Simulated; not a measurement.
Fm1.9+, configuration [Xe] 4f14 5d10 5f12 6s1.1 6p6 7s1 (fractional occupations, a model configuration). Calculated with a radial shooting solver on a logarithmic mesh with Libxc functionals: Dirac Kohn-Sham, PBE, spin-unpolarised, spherical densities, finite nucleus; open shells are shared between the two j in proportion to 2j + 1; Fermi nuclear charge, rms radius 5.89 fm (estimated from 0.836 A^(1/3) + 0.57 fm).

Normalised radial functions P(r) = r R(r) (large component), r in bohr:

| r | 5d5/2 | 5f7/2 | 7s1/2 |
|---|---|---|---|
| 0.0005012 | 0.0000 | 0.0000 | 0.0216 |
| 0.0006847 | 0.0000 | 0.0000 | 0.0263 |
| 0.0009429 | 0.0000 | 0.0000 | 0.0317 |
| 0.001288 | 0.0000 | 0.0000 | 0.0375 |
| 0.00176 | 0.0001 | 0.0000 | 0.0435 |
| 0.002404 | 0.0003 | 0.0000 | 0.0492 |
| 0.003311 | 0.0007 | 0.0000 | 0.0534 |
| 0.004523 | 0.0016 | 0.0000 | 0.0543 |
| 0.006179 | 0.0039 | 0.0000 | 0.0496 |
| 0.008442 | 0.0089 | 0.0001 | 0.0365 |
| 0.01163 | 0.0204 | 0.0003 | 0.0122 |
| 0.01588 | 0.0441 | 0.0011 | -0.0214 |
| 0.0217 | 0.0904 | 0.0032 | -0.0574 |
| 0.02988 | 0.1759 | 0.0092 | -0.0795 |
| 0.04082 | 0.3044 | 0.0247 | -0.0630 |
| 0.05577 | 0.4571 | 0.0612 | 0.0026 |
| 0.07619 | 0.5498 | 0.1362 | 0.0860 |
| 0.1049 | 0.4244 | 0.2685 | 0.1042 |
| 0.1433 | -0.0168 | 0.4324 | -0.0034 |
| 0.1958 | -0.5836 | 0.5390 | -0.1398 |
| 0.2675 | -0.7420 | 0.4364 | -0.0973 |
| 0.3684 | -0.0913 | 0.0227 | 0.1326 |
| 0.5033 | 0.9016 | -0.5454 | 0.1996 |
| 0.6876 | 1.3523 | -0.9574 | -0.0701 |
| 0.9394 | 1.0156 | -1.0051 | -0.3292 |
| 1.294 | 0.4401 | -0.7692 | -0.1800 |
| 1.767 | 0.1141 | -0.4682 | 0.2715 |
| 2.414 | 0.0158 | -0.2285 | 0.6231 |
| 3.325 | 0.0009 | -0.0838 | 0.6176 |
| 4.542 | 0.0000 | -0.0219 | 0.3539 |
| 6.206 | 0.0000 | -0.0034 | 0.1125 |
| 8.478 | 0.0000 | -0.0002 | 0.0167 |

5d5/2: eigenvalue -149.34 eV, 2 radial nodes at r = 0.142, 0.379 bohr, <r> = 0.756 bohr, 90 % of the charge inside 1.10 bohr. 5f7/2: eigenvalue -22.768 eV, 1 radial node at r = 0.373 bohr, <r> = 1.10 bohr, 90 % of the charge inside 1.76 bohr. 7s1/2: eigenvalue -16.725 eV, 6 radial nodes at r = 0.0131, 0.0552, 0.142, 0.309, 0.646, 1.48 bohr, <r> = 3.14 bohr, 90 % of the charge inside 4.49 bohr.

The run behind this took 0.29 s on one thread (processor not recorded).
